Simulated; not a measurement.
Program: an electronic-structure code. Geometries: PBE0-D4/def2-TZVP. ΔE: electronic, gas phase. CCSD(T)/CBS is the MP2 limit (def2-TZVPP, def2-QZVPP) plus CCSD(T) − MP2 in def2-TZVPP, frozen cores. DFT in def2-TZVPP. B3LYP here is the variant with VWN-RPA as its local correlation; programs differ in this. For Ge outer-core shells are correlated without core-valence functions, which leaves a few kJ/mol of doubt a bond. Scalar relativity is left out up to krypton. Each species was taken in one conformer, which may not be the lowest.

Reaction (formal exchange of groups at a Ge–C bond): `NC[CH2][GeH3]` + `CBC` → `C[B](C)[GeH3]` + `CCN`

`NC[CH2][GeH3]`:

Z-matrix (Å, degrees):
```
C
C 1 1.517
N 1 1.456 2 110.5
H 1 1.102 2 109.2 3 -125.6
H 1 1.095 2 109.5 3 118.3
Ge 2 1.959 1 113.3 3 -176.7
H 2 1.095 1 110.3 3 62.5
H 2 1.093 1 109.7 3 -55.0
H 3 1.013 1 110.7 2 178.5
H 3 1.013 1 110.2 2 -63.4
H 6 1.541 2 110.5 1 -61.1
H 6 1.540 2 110.2 1 58.6
H 6 1.539 2 110.4 1 178.8
```

`CBC`:

Cartesian coordinates in Å:
```
C 1.117 0.654 0.483
B -0.388 0.364 0.206
C -0.890 -0.868 -0.603
H 1.290 0.344 1.526
H 1.371 1.717 0.457
H 1.819 0.090 -0.135
H -1.207 1.134 0.640
H -1.826 -1.291 -0.227
H -0.153 -1.662 -0.741
H -1.133 -0.481 -1.606
```

`C[B](C)[GeH3]`:

Cartesian coordinates in Å:
```
C -0.899 1.057 0.958
B -0.175 -0.039 0.119
C -0.680 -1.514 0.107
Ge 1.500 0.451 -1.011
H -0.241 1.821 1.378
H -1.539 1.592 0.237
H -1.563 0.668 1.735
H -1.738 -1.622 0.363
H -0.119 -2.008 0.918
H -0.458 -2.084 -0.797
H 1.254 0.188 -2.513
H 1.951 1.920 -0.875
H 2.707 -0.430 -0.620
```

`CCN`:

Cartesian coordinates in Å:
```
C -0.815 0.525 0.459
C 0.191 0.126 -0.610
N 1.126 -0.922 -0.238
H -1.482 1.317 0.106
H -0.307 0.892 1.356
H -1.434 -0.328 0.752
H 0.774 1.002 -0.912
H -0.340 -0.204 -1.509
H 0.626 -1.765 0.021
H 1.661 -0.644 0.576
```

(1) Is it downhill or uphill in electronic energy at CCSD(T)/CBS, and by how much? (Estimate.)

(2) What do these levels give: r2SCAN-D4, B3LYP-D4, ωB97X-V, PBE, HF/def2-TZVPP, MP2/def2-TZVPP, CCSD/def2-TZVPP, HF/def2-QZVPP, MP2/def2-QZVPP, SCS-MP2/def2-QZVPP, MP2/CBS(def2), CCSD/CBS(def2)? (Estimate.)

Largest T1 diagnostic among the species: 0.011.

Answers

(1) The program gave: Downhill: ΔE = -12.1 kJ/mol.

(2) The calculation gave: r2SCAN-D4 -17.7, B3LYP-D4 -15.7, ωB97X-V -12.2, PBE -20.9, HF/def2-TZVPP -5.2, MP2/def2-TZVPP -7.3, CCSD/def2-TZVPP -10.8, HF/def2-QZVPP -4.5, MP2/def2-QZVPP -7.5, SCS-MP2/def2-QZVPP -6.3, MP2/CBS(def2) -8.0, CCSD/CBS(def2) -11.5 kJ/mol.

From PBE to PBE0 (25 % exact exchange), in def2-TZVPP and without D4, ΔE moves by +3.2 kJ/mol.

Wall-clock times of runs on species here (10 to 13 atoms): PBE0-D4/def2-TZVPP single point (4 runs), 1.2 to 3 s each; r2SCAN-D4/def2-TZVPP single point (4 runs), 2 to 4.4 s each; wB97X-V/def2-TZVPP single point (4 runs), 3.1 to 7.5 s each; PBE0-D4/def2-TZVP relaxation (4 runs), 7.5 to 31 s each; PBE0-D4/def2-TZVP vibrational analysis (3 runs), 47 s to 2.8 min each; CCSD(T)/def2-TZVPP single point (4 runs), 19 s to 3.4 min each. They ran on 2 to 4 threads of Arm Neoverse V2 (where recorded). Some hosts were shared, and the program was a development build.
